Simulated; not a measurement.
Results of a calculation; reference values are marked as such.
Q: The mean radii <r> (bohr) of the occupied orbitals of an atom or ion are listed with their occupations. Level of theory: scalar-relativistic Kohn-Sham, r2SCAN, spin-polarised, spherical densities, finite nucleus; meta-GGA in the generalised Kohn-Sham scheme; Fermi nuclear charge, rms radius of each element as measured or else 0.836 A^(1/3) + 0.57 fm (a radial shooting solver on a logarithmic mesh with Libxc functionals).

| orbital | occ. | <r> |
|---|---|---|
| 1s down | 1 | 0.01260 |
| 1s up | 1 | 0.01260 |
| 2s down | 1 | 0.05283 |
| 2s up | 1 | 0.05283 |
| 2p up | 3 | 0.05000 |
| 2p down | 3 | 0.05000 |
| 3s up | 1 | 0.1364 |
| 3s down | 1 | 0.1364 |
| 3p up | 3 | 0.1419 |
| 3p down | 3 | 0.1419 |
| 3d up | 5 | 0.1295 |
| 3d down | 5 | 0.1295 |
| 4s up | 1 | 0.2934 |
| 4s down | 1 | 0.2935 |
| 4p up | 3 | 0.3180 |
| 4p down | 3 | 0.3180 |
| 4d up | 5 | 0.3289 |
| 4d down | 5 | 0.3289 |
| 4f up | 7 | 0.3201 |
| 4f down | 7 | 0.3200 |
| 5s up | 1 | 0.5961 |
| 5s down | 1 | 0.5957 |
| 5p up | 3 | 0.6654 |
| 5p down | 3 | 0.6650 |
| 5d up | 5 | 0.7474 |
| 5d down | 5 | 0.7470 |
| 6s up | 1 | 1.122 |
| 6s down | 1 | 1.123 |
| 5f up | 1 | 0.8824 |

Name the element and its charge. Open shells, if any, are filled with parallel spins first.

A: Z = 97, berkelium, charge +16: Bk16+ in [Hg] 5f1. The 1s radius gives Z: for a bare nucleus <r> = (2 gamma + 1)/(2Z) with gamma = sqrt(1 - (Z/c)^2), 0.01244 bohr for Z = 97, and screening makes it slightly larger (0.01260 here). The occupations add up to 81, and the charge is Z minus that.

Time and hardware: the calculation behind this took 0.31 s on one thread (processor not recorded).
